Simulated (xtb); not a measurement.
Input for xtb:
```
$ xtb mol.xyz --gfn 2 --chrg -1 --uhf 0 --json

# file mol.xyz
13

O     -1.82573338    -0.64971205     0.89879988
C     -0.77375909    -0.31313800     0.37082882
C      0.47307306    -0.99544363     0.42351030
C      1.51669687    -0.29946568    -0.34396356
C      0.93352357     1.09690470    -0.61562325
C     -0.58130129     0.92105097    -0.50503971
H      0.62167536    -1.93475276     0.92596102
H      2.47468566    -0.27317861     0.18213016
H      1.70193143    -0.83356765    -1.28581745
H      1.28222283     1.78856572     0.15238514
H      1.23813668     1.48806895    -1.58492652
H     -1.03318178     0.71800635    -1.47861491
H     -1.08900190     1.78510426    -0.07979190
```

Estimate the total energy that GFN2-xTB in xtb returns for this input.

-18.5080 Eh

Estimate the HOMO-LUMO gap that GFN2-xTB returns for this input.

4.28 eV

Estimate the partial charges in atom order that GFN2-xTB returns for this input.

O1 -0.61, C2 0.17, C3 -0.22, C4 -0.02, C5 -0.04, C6 -0.07, H7 -0.06, H8 -0.04, H9 -0.04, H10 -0.01, H11 -0.02, H12 -0.01, H13 -0.02
